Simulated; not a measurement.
Values are calculated unless marked as measured or tabulated.
Valence configurations of the lawrencium ion Lr2+ (all share [Rn]). Level of theory: scalar-relativistic Kohn-Sham, r2SCAN, spin-polarised, spherical densities, finite nucleus; open shells are filled with parallel spins first (spin-orbit coupling, left out, can overturn this in heavy ions); meta-GGA in the generalised Kohn-Sham scheme; Fermi nuclear charge, rms radius 5.95 fm (estimated from 0.836 A^(1/3) + 0.57 fm) (a radial shooting solver on a logarithmic mesh with Libxc functionals). Energies are relative to 5f14 7s1; eigenvalues in eV for spin up.

| valence | E (eV) | moment (Bohr magnetons) | e(5f) | e(6d) | e(7p) | e(7s) |
|---|---|---|---|---|---|---|
| 5f14 7s1 | 0.000 | 1 | -28.563 | - | - | -18.721 |
| 5f13 7s1 7p1 | 19.822 | 3 | -38.039 | - | -14.207 | -21.888 |
| 5f14 7p1 | 6.665 | 1 | -30.386 | - | -12.835 | - |
| 5f13 6d1 7s1 | 14.328 | 3 | -34.422 | -17.712 | - | -20.075 |
| 5f14 7s0.5 7p0.5 | 3.428 | 1 | -29.493 | - | -12.355 | -18.955 |
| 5f13 7p2 | 27.327 | 3 | -39.747 | - | -14.986 | - |
| 5f14 6d0.5 7s0.5 | 1.503 | 1 | -27.744 | -15.124 | - | -17.991 |
| 5f13 7s2 | 13.517 | 1 | -36.349 | - | - | -20.145 |
| 5f13 6d0.5 7s1 7p0.5 | 17.045 | 3 | -36.254 | -18.817 | -13.357 | -21.014 |
| 5f14 6d1 | 2.887 | 1 | -26.914 | -14.566 | - | - |

NIST lists [Rn] 5f14 7s1 as the ground configuration; this level of theory agrees among the configurations tried. The energies are those of spherical high-spin densities, not of single terms.

Timing: 10 timed runs behind this took 0.33 to 0.36 s of wall time each (median 0.34 s), on one thread (processor not recorded).
